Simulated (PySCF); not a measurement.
Match the calculated data to a structure.

All candidates are C3H8O3Si2.

| technique | computed result |
| --- | --- |
| 1H NMR | chemical shifts (computed TMS as zero) by class: 5.26 (1 H), 5.07 (1 H), 4.49 (1 H), 3.92 (3 H), 2.36 (1 H), 1.98 (1 H) ppm [GIAO PBE0/pcSseg-1] |
| Rotational structure | rotational constants A, B, C: 2.913, 0.761, 0.657 GHz [GFN2-xTB] |
| NMR, other nuclei | isotropic shieldings of nuclei other than C and H, by class: 268 (1 O), 277 (1 O), 305 (1 O), 407 (1 Si), 415 (1 Si) ppm [GIAO PBE0/pcSseg-1] |
| 13C NMR | chemical shifts (computed TMS as zero) by class: 101.5 (1 C), 91.1 (1 C), 51.2 (1 C) ppm [GIAO PBE0/pcSseg-1] |
| Dipole | 1.33 D [B3LYP/def2-SVPD] |
| Polarisability | 91.6 au [B3LYP/def2-SVPD] |
| Triplet | lowest triplet excitation (Tamm–Dancoff): 5.09 eV [TDA B3LYP/def2-SVPD] |
| UV, first state | lowest singlet excitation: 5.97 eV (208 nm, f = 0.001) [TDDFT B3LYP/def2-SVPD] |

Electronic properties: PySCF, gas phase, density fitting. Levels stand in brackets. Isolated species at its GFN2-xTB geometry (one conformer only). NMR classes are plain means over equivalent atoms (diastereotopic ones count apart unless rotation or inversion swaps them), as if these changed places fast.

**Question.** Which candidate is it?
A. `C[Si@H]1OCC(=O)O[SiH2]1`
B. `O[Si@H]1O[SiH2]C2(CC2)O1`
C. `O=C(O)[Si@@H]1CC[SiH2]O1`
D. `O=C[Si@@H]1C[C@@H]1[SiH](O)O`
E. `C#C[SiH2]O[Si@H](O)OC`

**Answer.** E. It is `C#C[SiH2]O[Si@H](O)OC`. Numbering: `[CH:1]#[C:2][SiH2:3][O:4][Si@H:5]([OH:6])[O:7][CH3:8]`. Its formula, C3H8O3Si2, gives 2 degrees of unsaturation: 0 rings and 2 π bonds in the structure found. 3 carbons fall into 3 classes; from least to most shielded: terminal alkyne carbon [C1] (101.5 ppm), alkyne carbon [C2] (91.1 ppm), methoxy carbon [C8] (51.2 ppm). Hydrogen classes from least to most shielded: 1 H on an oxygen-bound silicon, Si3 (5.26 ppm), 1 H on an oxygen-bound silicon, Si3 (5.07 ppm), 1 H on an oxygen-bound silicon, Si5 (4.49 ppm), 3 H on a methoxy carbon, C8 (3.92 ppm), 1 H on a silanol oxygen, O6 (2.36 ppm), 1 H on a terminal alkyne carbon, C1 (1.98 ppm). The other shieldings belong to: 268 ppm, siloxane oxygen [O4]; 277 ppm, silanol oxygen [O6]; 305 ppm, silyl ether oxygen [O7]; 407 ppm, oxygen-bound silicon [Si3]; 415 ppm, oxygen-bound silicon [Si5]. The optimised geometry has point group C1 and is an asymmetric top.

The others, at the same levels:
- `O=C(O)[Si@@H]1CC[SiH2]O1` fails: its computed 13C shifts are 184.7 (1 C), 11.5 (1 C), 9.5 (1 C) ppm, 1H shifts are 6.72 (1 H), 5.21 (1 H), 5.16 (1 H), 4.97 (1 H), 1.31 (1 H), 1.24 (1 H), 1.19 (1 H), 1.07 (1 H) ppm and smallest rotational constant is 0.832 GHz (against 0.657 GHz).
- `O=C[Si@@H]1C[C@@H]1[SiH](O)O` fails: its computed 13C shifts are 258.7 (1 C), 14.6 (1 C), 10.7 (1 C) ppm, 1H shifts are 12.54 (1 H), 5.73 (1 H), 5.01 (1 H), 3.53 (1 H), 2.01 (1 H), 1.37 (1 H), 1.34 (1 H), 0.87 (1 H) ppm and rotational constant A is 1.928 GHz (against 2.913 GHz).
- `C[Si@H]1OCC(=O)O[SiH2]1` fails: its computed 13C shifts are 168.0 (1 C), 67.8 (1 C), -1.3 (1 C) ppm, 1H shifts are 5.76 (1 H), 5.75 (1 H), 5.51 (1 H), 4.65 (1 H), 4.32 (1 H), 0.47 (3 H) ppm and rotational constant A is 2.459 GHz (against 2.913 GHz).
- `O[Si@H]1O[SiH2]C2(CC2)O1` fails: its computed 13C shifts are 48.0 (1 C), 14.4 (1 C), 12.4 (1 C) ppm, 1H shifts are 5.00 (1 H), 4.94 (1 H), 4.26 (1 H), 2.45 (1 H), 1.10 (1 H), 1.09 (1 H), 0.41 (1 H), 0.28 (1 H) ppm and rotational constant A is 2.578 GHz (against 2.913 GHz).

Each candidate is one conformer, not necessarily the lowest. Dipoles, sizes and rotational constants follow the conformer. The torsions of the flexible species, by atom-mapped SMILES:
- `[CH:1]#[C:2][SiH2:3][O:4][Si@H:5]([OH:6])[O:7][CH3:8]`: C2–Si3–O4–Si5 -52°, Si3–O4–Si5–O6 26°, O4–Si5–O7–C8 174°, H–O6–Si5–O4 44°
- `[O:1]=[CH:2][Si@@H:3]1[CH2:4][C@@H:5]1[SiH:6]([OH:7])[OH:8]`: O1–C2–Si3–C4 36°, C4–C5–Si6–O7 -163°, H–O7–Si6–C5 170°, H–O8–Si6–C5 -38°

The conformers of `O=C(O)[Si@@H]1CC[SiH2]O1`, `C[Si@H]1OCC(=O)O[SiH2]1` and `O[Si@H]1O[SiH2]C2(CC2)O1` aren't listed.

Cost: 10 timed runs behind this (inputs of 16 atoms) took 29 s to 2.1 min of wall time each (median 71 s), on one thread of Arm Neoverse N1 or Arm Neoverse V1 (where recorded). For example: TDDFT B3LYP/def2-SVPD, 51 s; PBE0/pcSseg-1 NMR shielding (5 runs), 29 to 77 s each. This isn't a like-for-like benchmark. Some hosts were shared with other jobs.
